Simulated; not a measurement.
Results of a calculation; reference values are marked as such.
Species: neutral uranium. Configuration: [Rn] 5f1 6d1 7s2 7p2 (not the ground configuration).

Level of theory: scalar-relativistic Kohn-Sham, r2SCAN, spin-polarised, spherical densities, finite nucleus; open shells are filled with parallel spins first (spin-orbit coupling, left out, can overturn this in heavy ions); meta-GGA in the generalised Kohn-Sham scheme; Fermi nuclear charge, rms radius 5.8571 fm (a radial shooting solver on a logarithmic mesh with Libxc functionals).

Energy parts (Ry):
part                        energy
total                  -55928.4442
kinetic                 65688.1000
electron-nucleus      -141394.8277
Hartree                 20720.9416
exchange-correlation     -942.6581

Orbitals (lengths in bohr, moments of r in powers of bohr; r(max) is where P^2 peaks; r(90%) holds 90 % of the orbital's charge):
| orbital | occ. | eigenvalue (Ry) | r(90%) | <r^4> | <1/r> | r(max) |
|---|---|---|---|---|---|---|
| 1s up | 1 | -8530.666 | 0.0253 | 1.962e-07 | 122.6 | 0.008129 |
| 1s down | 1 | -8530.665 | 0.0253 | 1.962e-07 | 122.6 | 0.008129 |
| 2s up | 1 | -1598.732 | 0.0896 | 0.00002686 | 28.91 | 0.04830 |
| 2s down | 1 | -1598.729 | 0.0896 | 0.00002686 | 28.91 | 0.04830 |
| 2p up | 3 | -1329.102 | 0.0874 | 0.00002444 | 24.15 | 0.04127 |
| 2p down | 3 | -1329.100 | 0.0874 | 0.00002444 | 24.15 | 0.04127 |
| 3s up | 1 | -405.6669 | 0.217 | 0.0009454 | 10.67 | 0.1366 |
| 3s down | 1 | -405.6553 | 0.217 | 0.0009454 | 10.67 | 0.1366 |
| 3p up | 3 | -330.5332 | 0.228 | 0.001128 | 9.328 | 0.1394 |
| 3p down | 3 | -330.5209 | 0.228 | 0.001128 | 9.328 | 0.1394 |
| 3d up | 5 | -264.9847 | 0.214 | 0.0008734 | 8.645 | 0.1141 |
| 3d down | 5 | -264.9743 | 0.214 | 0.0008734 | 8.645 | 0.1141 |
| 4s up | 1 | -104.8874 | 0.457 | 0.01910 | 4.649 | 0.3044 |
| 4s down | 1 | -104.8795 | 0.458 | 0.01910 | 4.649 | 0.3044 |
| 4p up | 3 | -80.24811 | 0.497 | 0.02647 | 4.098 | 0.3251 |
| 4p down | 3 | -80.24232 | 0.497 | 0.02647 | 4.097 | 0.3251 |
| 4d up | 5 | -55.25830 | 0.529 | 0.03341 | 3.699 | 0.3283 |
| 4d down | 5 | -55.25116 | 0.529 | 0.03340 | 3.699 | 0.3283 |
| 4f up | 7 | -28.82114 | 0.549 | 0.03879 | 3.352 | 0.2861 |
| 4f down | 7 | -28.80881 | 0.549 | 0.03874 | 3.352 | 0.2861 |
| 5s up | 1 | -24.27823 | 0.942 | 0.3483 | 2.087 | 0.6342 |
| 5s down | 1 | -24.23698 | 0.942 | 0.3475 | 2.089 | 0.6339 |
| 5p up | 3 | -16.66690 | 1.07 | 0.5677 | 1.808 | 0.7031 |
| 5p down | 3 | -16.61346 | 1.07 | 0.5661 | 1.810 | 0.7027 |
| 5d up | 5 | -8.51754 | 1.27 | 1.146 | 1.507 | 0.7936 |
| 5d down | 5 | -8.45041 | 1.27 | 1.142 | 1.510 | 0.7930 |
| 6s up | 1 | -4.44794 | 2.03 | 7.547 | 0.9177 | 1.336 |
| 6s down | 1 | -4.37030 | 2.04 | 7.580 | 0.9171 | 1.336 |
| 6p up | 3 | -2.47912 | 2.47 | 16.41 | 0.7505 | 1.568 |
| 6p down | 3 | -2.39946 | 2.47 | 16.39 | 0.7506 | 1.567 |
| 5f up | 1 | -1.12285 | 2.05 | 8.186 | 1.002 | 1.027 |
| 5f down | 0 | -1.03371 | 2.05 | 8.073 | 1.006 | 1.024 |
| 7s up | 1 | -0.59390 | 5.14 | 301.6 | 0.3532 | 3.158 |
| 6d up | 1 | -0.58916 | 3.90 | 100.9 | 0.5011 | 2.113 |
| 6d down | 0 | -0.49301 | 3.85 | 94.97 | 0.5058 | 2.098 |
| 7s down | 1 | -0.48655 | 5.06 | 286.0 | 0.3580 | 3.159 |
| 7p up | 2 | -0.24795 | 6.73 | 888.7 | 0.2666 | 4.093 |
| 7p down | 0 | -0.12254 | 6.49 | 781.7 | 0.2757 | 3.970 |

The highest occupied level is 7p up at -3.374 eV. The configuration is held as typed, so some empty levels lie below it. The spin density at the nucleus is -20.99 e/bohr^3 (1s -0.53, 2s -0.71, 3s -3.06, 4s 5.93, 5s -15.06, 6s 1.49, 7s -9.06). The electron density at the nucleus is 6.764e+06 e/bohr^3 (large components only). The density falls to 0.001 e/bohr^3 at r = 5.83 bohr. Summed over all electrons, <r^2> = 129.9 bohr^2, which gives a Langevin (diamagnetic) susceptibility term of -103 x 10^-6 cm^3/mol.

Time and hardware: the calculation behind this needed 0.27 s of wall time on one thread of Arm Neoverse V2. The host was shared with other jobs.
